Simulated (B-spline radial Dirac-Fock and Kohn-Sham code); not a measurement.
## Cm⁵⁺: non-radiative channels of the 4f7/2 vacancy

System: the Cm⁵⁺ ion, [Rn] 5f5, inside a Watson sphere of charge -5 and radius 2.7 Å (a model of the Madelung potential; inside it an electron's potential energy is raised by 26.7 eV).

The run's input, task.json:

```json
{"items": [{
  "Z": 96,
  "q": 5,
  "cfg": [[1, 0, 2], [2, 0, 2], [2, 1, 6], [3, 0, 2], [3, 1, 6], [3, 2, 10], [4, 0, 2], [4, 1, 6], [4, 2, 10], [4, 3, 14], [5, 0, 2], [5, 1, 6], [5, 2, 10], [5, 3, 5], [6, 0, 2], [6, 1, 6]],
  "A": 247,
  "rrms": 5.8153,
  "watson": [-5, 2.7],
  "do": ["binding", "quiet", "decay"],
  "holes": ["K", "L1", "L2", "L3", "M1", "M2", "M3", "M4", "M5", "N1", "N2", "N3", "N4", "N5", "N6", "N7"]
}]}
```

Command: `python xray_run.py task.json out`

Level of theory: a relativistic independent-particle model: LDA orbitals of the hole state, radiative multipoles to third order, Auger rates from the Coulomb interaction with a continuum orbital, Dirac-Fock energies; a radial B-spline solver. Kinetic energies are configuration averages from the vacuum level; the two-hole energies are estimated from single-hole states.

| transition | kinetic energy (eV) | width (meV) | share (%) |
| --- | --- | --- | --- |
| N7-O1O7 | 23.74 | 28.7 | 5.8 |
| N7-O3O4 | 38.56 | 53.1 | 10.8 |
| N7-O3O5 | 51.27 | 121 | 24.6 |
| N7-O2O7 | 99.20 | 26.9 | 5.5 |
| N7-O3P1 | 122.2 | 5.12 | 1.0 |
| N7-O4O5 | 164.1 | 11.5 | 2.3 |
| N7-O3O6 | 170.9 | 6.20 | 1.3 |
| N7-O3O7 | 172.7 | 48.7 | 9.9 |
| N7-O5O5 | 175.7 | 7.14 | 1.4 |
| N7-O4O7 | 286.9 | 42.6 | 8.7 |
| N7-O5P3 | 290.4 | 5.34 | 1.1 |
| N7-O5O7 | 298.6 | 57.9 | 11.8 |
| N7-O7P1 | 368.5 | 5.63 | 1.1 |
| N7-O7P3 | 411.1 | 8.50 | 1.7 |
| N7-O6O7 | 418.0 | 13.9 | 2.8 |
| N7-O7O7 | 419.6 | 14.6 | 3.0 |

The listed channels hold 93 % of the non-radiative rate. Summed by principal shells, of 0.492 eV in all: NOO 89.9 %, NOP 9.9 %.

Values without a named source are computed, but for edge energies of neutral atoms, which are taken from tables.
